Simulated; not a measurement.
Results of a calculation; reference values are marked as such.
Th+, 89 electrons, occupied as [Rn] 6d1 7s2 (the NIST ground configuration). Level of theory: scalar-relativistic Kohn-Sham, r2SCAN, spin-polarised, spherical densities, finite nucleus; open shells are filled with parallel spins first (spin-orbit coupling, left out, can overturn this in heavy ions); meta-GGA in the generalised Kohn-Sham scheme; Fermi nuclear charge, rms radius 5.7848 fm (a radial shooting solver on a logarithmic mesh with Libxc functionals).

Radial electron density D(r) = 4 pi r^2 rho(r):

```
   r/bohr * D(r) (the largest magnitude, 174, reaches the edge; | marks zero)
 0.003201 |                       *
 0.003756 |                           *
 0.004373 |                              *
 0.005132 |                                 *
 0.006022 |                                    *
 0.007067 |                                      *
 0.008228 |                                        *
 0.009655 |                                        *
  0.01133 |                                       *
   0.0133 |                                     *
   0.0156 |                                   *
  0.01816 |                                   *
  0.02132 |                                    *
  0.02502 |                                        *
  0.02936 |                                             *
  0.03445 |                                                  *
   0.0401 |                                                      *
  0.04706 |                                                      *
  0.05523 |                                                  *
  0.06481 |                                             *
  0.07606 |                                           *
  0.08854 |                                            *
   0.1039 |                                                 *
   0.1219 |                                                    *
   0.1431 |                                                *
   0.1679 |                                       *
   0.1955 |                                *
   0.2294 |                               *
   0.2692 |                                   *
   0.3159 |                                     *
   0.3707 |                               *
   0.4316 |                      *
   0.5065 |               *
   0.5944 |           *
   0.6975 |          *
   0.8185 |         *
   0.9529 |      *
    1.118 |    *
    1.312 |   *
     1.54 |  *
    1.793 | *
    2.104 |*
    2.469 |*
    2.897 |*
      3.4 *
    3.958 *
    4.645 *
    5.451 *
    6.396 *
    7.506 *
    8.738 *
    10.25 *
```

D(r) has 4 maxima, at r = 0.00898, 0.0438, 0.122, 0.304 bohr, and minima at 0.0179, 0.0773, 0.215 bohr, inside which lie 1.85, 10.88, 29.99 electrons.

The run behind this took 0.31 s of wall time on one thread (processor not recorded).
